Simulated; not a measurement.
Reactions of `CSC[SeH]`.

Program: an electronic-structure code. Geometries: PBE0-D4/def2-TZVP. ΔE: electronic, gas phase. CCSD(T)/CBS adds triple-zeta CCSD(T) − MP2 to the extrapolated MP2 energy (def2 sets, frozen cores). This one scheme is used for every species, atoms too. No spin–orbit coupling; open shells (•) take unrestricted orbitals. Spin–orbit coupling would lower the free atoms: a little for C, S; clearly for Se. def2 core potentials past Kr. For In, Se, Sn outer-core shells are correlated without core-valence functions, so the limit isn't a true one: a few kJ/mol of doubt a bond, and 10 to 20 or more in all where bonds break to atoms. Scalar relativity is left out up to krypton. One conformer a species, not always the lowest.

(1) Order these by ΔE at CCSD(T)/CBS, lowest first. (Best estimate.)
A. `CSC[SeH]` + `[InH3]` → `[SeH][InH2]` + `CSC`
B. `CSC[SeH]` + `NC[SiH3]` → `[SiH3]C[SeH]` + `CSCN`
C. `CSC[SeH]` + `N[Si](O)(O)O` → `O[Si](O)(O)[SeH]` + `CSCN`
D. `CSC[SeH]` + `[SeH][SnH3]` → `[SeH][SnH2][SeH]` + `CSC`
E. `CSC[SeH]` → 2 C• + 6 H• + S• + Se•

Largest T1 diagnostic: 0.014, for `[InH3]`.

Answers

(1) A (-171.4 kJ/mol), D (-128.3 kJ/mol), B (-24.1 kJ/mol), C (+33.1 kJ/mol), E (+3390.4 kJ/mol).

Wall times of runs on species here (4 to 11 atoms): PBE0-D4/def2-TZVP relaxation (11 runs), 6.5 to 54 s each; PBE0-D4/def2-TZVP vibrational analysis (10 runs), 30 s to 3.2 min each. They ran on 2 to 4 threads of various AMD EPYC and Arm Neoverse processors (where recorded). Some hosts were shared, and the program was a development build.
